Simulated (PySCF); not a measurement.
## Structure elucidation problem

An unknown has the formula C$_{6}$H$_{7}$NO$_{2}$. Its calculated NMR data are:

1H NMR (500 MHz, computed): δ 10.52 (d, 1H), 8.20 (d, 1H), 6.87 (br, 1H), 6.64 (m, 1H), 6.26 (m, 1H), 5.90 (m, 1H), 4.24 (m, 1H).

13C{1H} NMR (computed): δ 211.3, 160.9, 153.9, 143.6, 62.7, 51.3.

Method: geometry: GFN2-xTB, shielding tensors at PBE0/pcSseg-1 (GIAO), in PySCF 2.14.0 with density-fitted response routines (in vacuum, no relativistic terms, one computed conformer).

References, each an isolated molecule treated in the same way: TMS for 1H (σ = 31.72 ppm) and 13C (σ = 186.93 ppm).

Q: Choose the structure that fits.
A. O=CN[C@@H]1C=C[C@@H]1C=O
B. COc1cc(O)ccn1
C. C/N=C1/C=C(C(=O)O)C1
D. O=CNC1=C[C@H](C=O)C1

A: A. 

Rings plus π bonds: 4 (1 ring in the answer). 6 carbon signals for 6 carbons: no two carbons are equivalent. Carbon types of the structure: 6 × CH, leaving 1 H on heteroatoms. δC 211.3: aldehyde carbonyl carbon; low-lying n→π* states of the double bond to the heteroatom give a large paramagnetic term (-271 ppm). δC 160.9: amide carbonyl carbon; it is a carbonyl in resonance with an O or N lone pair, the region of acids, esters and amides. δC 153.9, 143.6: alkene CH; an sp2 carbon of a C=C bond. δC 62.7: sp3 CH α to a carbonyl. δH 10.52: hydrogen on an aldehyde carbonyl carbon; deshielded by the polar, anisotropic C=O bond.

The others: C/N=C1/C=C(C(=O)O)C1 would give 3 signals for carbon-bound and other non-exchanging H, not 6; COc1cc(O)ccn1 would give 4 signals for carbon-bound and other non-exchanging H, not 6; O=CNC1=C[C@H](C=O)C1 has carbons computed at 205.9, 159.2, 149.9, 106.8, 51.4, 35.2, with a different DEPT pattern.

OH and NH positions are those of a molecule without intermolecular hydrogen bonds; in solution they move with solvent, concentration and temperature, and exchange usually removes their couplings. Amide-type NH protons are broadened by 14N but still split neighbouring CH signals. Shifts are as computed. Against solution values, carbons near 30 ppm lie about +3 ppm off and those near 130 ppm about +5 ppm. Of 1211 compounds with measured shifts, 218 miss one by over three times the rms of a fit or turn the order of signals round; such compounds aren't used in these exercises. Hydrogen bonding in solution deshields acid and N–H amide carbonyl carbons by as much as 10 ppm beyond these values. No couplings were computed; multiplicities are counted from neighbouring protons, with m where these are inequivalent, close in shift, in a saturated or five-membered ring or joined by F or P, and br s for small geminal =CH2 splittings.

Time and hardware: 4 timed runs behind this (PBE0/pcSseg-1 NMR shielding; inputs of 16 atoms) took 20 s to 2 min of wall time each, on one thread of various Arm Neoverse and Intel Xeon processors. The hosts were shared, so the times are rough.
